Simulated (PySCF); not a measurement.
Two probes of the same atoms: core binding energy and nuclear shielding

Ga(NCMe)Et3, C8H18GaN.
Structure used (PBE0-D3(BJ)/def2-SVP), in Å, numbered top down from 1:
```xyz
28
C8H18GaN angstrom
Ga     0.011   -0.018   -0.945
N     -0.023    0.029    1.247
C     -0.045    0.055    2.399
C     -0.070    0.086    3.846
H      0.580    0.894    4.214
H      0.290   -0.873    4.246
H     -1.096    0.261    4.199
C      1.977    0.253   -1.178
C      2.844   -0.877   -0.634
H      2.263    1.215   -0.717
H      2.164    0.385   -2.260
H      3.925   -0.709   -0.791
H      2.700   -1.014    0.452
H      2.598   -1.843   -1.104
C     -1.210    1.537   -1.244
C     -0.682    2.871   -0.727
H     -2.193    1.311   -0.796
H     -1.397    1.603   -2.332
H     -1.372    3.713   -0.913
H     -0.501    2.844    0.362
H      0.281    3.138   -1.194
C     -0.723   -1.866   -1.149
C     -2.142   -2.048   -0.621
H     -0.035   -2.577   -0.658
H     -0.686   -2.124   -2.223
H     -2.518   -3.081   -0.733
H     -2.215   -1.797    0.451
H     -2.857   -1.390   -1.143
```

Binding energies: PySCF, delta-SCF UKS SCAN, pcX-2 on the ionised atom, pcseg-1 elsewhere, spin-free X2C. Shieldings: GIAO B3LYP/pcSseg-1 (pcSseg-2 on Ga), non-relativistic, same geometry.

```
atom  C 1s (eV)
  C4     293.20
  C8     288.65
  C9     289.75
```

Question: What are the absolute isotropic shieldings of these atoms?

Answer: 
| atom | environment | C 1s (eV) | isotropic shielding (ppm) |
| --- | --- | --- | --- |
| C8 | carbon bonded to C, Ga and 2 H | 288.65 | 175.4 |
| C9 | carbon bonded to C and 3 H | 289.75 | 165.2 |
| C4 | carbon bonded to C and 3 H | 293.20 | 178.6 |

Question: Among the listed atoms, is the one with the highest binding energy also the least shielded?

Answer: No. The highest binding energy is at C4 (293.20 eV, shielding 178.6 ppm), the lowest shielding at C9 (165.2 ppm, 289.75 eV).

By binding energy: C8 < C9 < C4. By shielding: C9 < C8 < C4.

Of atoms equivalent by bonding only the ionised one is listed; its partners' own values can differ in this conformer. One conformer (not necessarily the lowest) at the PBE0-D3(BJ)/def2-SVP geometry, without solvent, vibrations or thermal averaging.

Cost: of two timed runs behind this (inputs of 28 atoms), the shorter took 40 s of wall time and the longer 83 s, on 2 threads of Intel Xeon 6975P-C. Among them: B3LYP/pcSseg-1 Ga:pcSseg-2 NMR shielding, 40 s. The hosts were shared with other jobs.
